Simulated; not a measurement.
Rf XXXIV, configuration [Kr] 4d10 4f14 5s1 5p6 5d(3/2: 4, 5/2: 0) (not the ground configuration).

Method: Dirac Kohn-Sham, relativistic LDA (MacDonald-Vosko exchange, VWN5 correlation), spin-unpolarised, spherical densities, finite nucleus; Fermi nuclear charge, rms radius 5.95 fm (estimated from 0.836 A^(1/3) + 0.57 fm); computed with a radial shooting solver on a logarithmic mesh with Libxc functionals.

Energy parts (eV):
| part | energy |
|---|---|
| total | -1036444.42 |
| kinetic | 1370622.61 |
| electron-nucleus | -2697926.88 |
| Hartree | 302658.51 |
| exchange-correlation | -11798.66 |

Orbitals (lengths in bohr, moments of r in powers of bohr; <r^-3> diverges for s and p1/2):
orbital  occ.  eigenvalue (eV)  <1/r>  <r^-3>
1s1/2       2        -156810.7  154.7       -
2s1/2       2        -31610.29  40.39       -
2p1/2       2        -30705.35  40.51       -
2p3/2       4        -23643.52  26.22   55040
3s1/2       2        -9035.716  14.46       -
3p1/2       2        -8610.030  14.41       -
3p3/2       4        -6924.981  10.59   14480
3d3/2       4        -6262.572  10.50    2618
3d5/2       6        -5946.735  9.843    1859
4s1/2       2        -3170.856  6.245       -
4p1/2       2        -2969.118  6.150       -
4p3/2       4        -2495.189  4.841    4169
4d3/2       4        -2179.249  4.684   730.9
4d5/2       6        -2095.713  4.451   503.2
4f5/2       6        -1679.707  4.242   135.1
4f7/2       8        -1655.367  4.155   124.3
5s1/2       1        -1437.608  3.025       -
5p1/2       2        -1347.723  2.940       -
5p3/2       4        -1196.960  2.470    1371
5d3/2       4        -1059.156  2.336   231.2
5d5/2       0        -1032.884  2.254   160.5

The highest occupied level is 5d3/2 at -1059.2 eV. The electron density at the nucleus is 1.681e+07 e/bohr^3. Summed over all electrons, <r^2> = 7.137 bohr^2, which gives a Langevin (diamagnetic) susceptibility term of -5.65 x 10^-6 cm^3/mol. The density falls to 0.001 e/bohr^3 at r = 1.37 bohr.

Time and hardware: the calculation behind this took 0.3 s on one thread (processor not recorded).
